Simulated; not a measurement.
Calculated with an electronic-structure code (gas phase, PBE0-D4/def2-TZVP geometries, no zero-point term in ΔE). CBS: MP2 limit from def2 TZ/QZ plus the TZ coupled-cluster correction, frozen cores. This one scheme is used for every species. Functionals use def2-TZVPP. B3LYP here is the variant with VWN-RPA as its local correlation; programs differ in this. Each species was taken in one conformer, which may not be the lowest.

`CB[NH][AlH][CH3]` + `NBO` → `[CH3][AlH][O]BN` + `CBN`  (ligand exchange at the Al–N bond)

Task: Is it downhill or uphill in electronic energy at CCSD(T)/CBS, and by how much? (Best estimate.)

Result: Computed: Downhill: ΔE = -15.3 kcal/mol.

Task: What do these levels give: PBE-D4, r2SCAN-D4, ωB97X-V, ωB97M-V, PBE, B3LYP, HF/def2-TZVPP, SCS-MP2/def2-TZVPP, CCSD/def2-TZVPP, HF/def2-QZVPP, MP2/CBS(def2), CCSD/CBS(def2)? (An estimate is asked.)

Result: the program gave: PBE-D4 -14.8, r2SCAN-D4 -16.0, ωB97X-V -15.5, ωB97M-V -15.4, PBE -15.4, B3LYP -17.3, HF/def2-TZVPP -17.9, SCS-MP2/def2-TZVPP -15.5, CCSD/def2-TZVPP -15.5, HF/def2-QZVPP -18.0, MP2/CBS(def2) -15.2, CCSD/CBS(def2) -15.7 kcal/mol.

Largest T1 diagnostic among the species: 0.012.

The D4 term adds +0.9 kcal/mol with B3LYP and +0.5 kcal/mol with PBE0; it sums over pairs of atoms, weighted by their polarisabilities, and B3LYP, whose exchange is more repulsive, gets the larger term. In def2-TZVPP, CCSD(T) changes the Hartree–Fock value by +2.8 kcal/mol (the triples alone add +0.5 kcal/mol) and MP2 changes it by +2.9 kcal/mol.

Wall times of runs on species here (7 to 14 atoms): PBE-D4/def2-TZVPP single point (4 runs), 1.5 to 2.7 s each; B97M-V/def2-TZVPP single point (3 runs), 3.8 to 7 s each; PBE0-D4/def2-TZVP relaxation (4 runs), 11 s to 3.1 min each; CCSD(T)/def2-TZVPP single point (4 runs), 18 s to 3.1 min each. They ran on 2 to 4 threads of Arm Neoverse V1 or Arm Neoverse V2 (where recorded). Some hosts were shared, so the times are rough. The program was a development build.
